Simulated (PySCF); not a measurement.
Structure problem from calculated spectra and properties.

Formula: C6H11N.

- NMR, other nuclei: isotropic shieldings of nuclei other than C and H, by class: 173 (1 N) ppm [GIAO PBE0/pcSseg-1]
- Dipole: 2.17 D [PBE0/pcSseg-1]
- Rotational structure: rotational constants A, B, C: 6.139, 1.929, 1.547 GHz [GFN2-xTB]
- Couplings: largest of the computed one-bond spin–spin couplings (means over like bonds): 13C–1H +168.8, 13C–1H +165.0, 13C–1H +160.4, 13C–1H +143.4 (×4), 13C–1H +137.4 (×4), 13C–13C +86.2, 13C–13C +35.2 (×2), 13C–13C +30.3 Hz [B3LYP/pcJ-1, spin–dipole term left out]
- 1H NMR: chemical shifts (computed TMS as zero) by class: 6.43 (1 H), 3.68 (1 H), 3.46 (1 H), 3.23 (4 H), 1.88 (4 H) ppm [GIAO PBE0/pcSseg-1]
- 13C NMR: chemical shifts (computed TMS as zero) by class: 141.7 (1 C), 79.7 (1 C), 50.4 (2 C), 29.7 (2 C) ppm [GIAO PBE0/pcSseg-1]

The electronic properties come from PySCF, for the isolated species, density fitting. Levels stand in brackets. Geometry: GFN2-xTB, one conformer, isolated molecule. Each NMR value is the plain mean over a class of atoms that symmetry, rotation or inversion makes alike.

Question: Give a SMILES that accounts for the data.

Answer: Numbering: `[CH2:1]=[CH:2][N:3]1[CH2:4][CH2:5][CH2:6][CH2:7]1`. Its formula, C6H11N, gives 2 degrees of unsaturation: 1 ring and 1 π bond in the structure found. 6 carbons fall into 4 classes; from least to most shielded: vinylic carbon bearing nitrogen [C2] (141.7 ppm), terminal =CH2 carbon [C1] (79.7 ppm), ring sp3 carbon bound to nitrogen [C4/C7] (50.4 ppm, 2 C, up to 5.5 ppm apart in this geometry), ring CH2 carbon [C5/C6] (29.7 ppm, 2 C). Hydrogen classes from least to most shielded: 1 H on a vinylic carbon bearing nitrogen, C2 (6.43 ppm), 1 H on a terminal =CH2 carbon, C1 (3.68 ppm), 1 H on a terminal =CH2 carbon, C1 (3.46 ppm), 4 H on 2 like atoms (sp3 carbon bound to nitrogen), C4/C7 (3.23 ppm), 4 H on 2 ring CH2 carbons, C5/C6 (1.88 ppm). The other shieldings belong to: 173 ppm, enamine nitrogen [N3]. The couplings run between: +168.8 Hz, terminal =CH2 carbon [C1] and its hydrogen; +165.0 Hz, vinylic carbon bearing nitrogen [C2] and its hydrogen; +160.4 Hz, terminal =CH2 carbon [C1] and its hydrogen; +143.4 Hz, sp3 carbon bound to nitrogen [C4] and its hydrogen (with 3 like pairs); +137.4 Hz, ring CH2 carbon [C5] and its hydrogen (with 3 like pairs); +86.2 Hz, terminal =CH2 carbon [C1] and vinylic carbon bearing nitrogen [C2]; +35.2 Hz, sp3 carbon bound to nitrogen [C4] and ring CH2 carbon [C5] (with 1 like pair); +30.3 Hz, ring CH2 carbon [C5] and ring CH2 carbon [C6]. The optimised geometry has point group C1 and is an asymmetric top. Structure: `C=CN1CCCC1`. Computed isomers that give other values at the same levels: `C=NC/C=C\CC` (13C chemical shifts (computed TMS as zero) by class: 154.1 (1 C), 139.5 (1 C), 135.0 (1 C), 65.2 (1 C), 25.2 (1 C), 17.0 (1 C) ppm); `CCC(C)(C)C#N` (13C chemical shifts (computed TMS as zero) by class: 129.5 (1 C), 38.2 (1 C), 31.2 (1 C), 29.1 (2 C), 12.4 (1 C) ppm); `CCN=C1CCC1` (13C chemical shifts (computed TMS as zero) by class: 170.5 (1 C), 50.7 (1 C), 39.4 (1 C), 33.7 (1 C), 18.9 (1 C), 13.3 (1 C) ppm). The assignments are read from this structure; whether some other isomer fits the data as well wasn't checked.

Wall-clock times with 18 atoms in the input: PBE0/pcSseg-1 NMR shielding (4 runs), 24 to 38 s each; B3LYP/pcJ-1 indirect spin-spin coupling, 93 s. They ran on one thread of Arm Neoverse N1 (where recorded). Each time covers all that its run computed. Some hosts were shared with other jobs, which can slow a run.
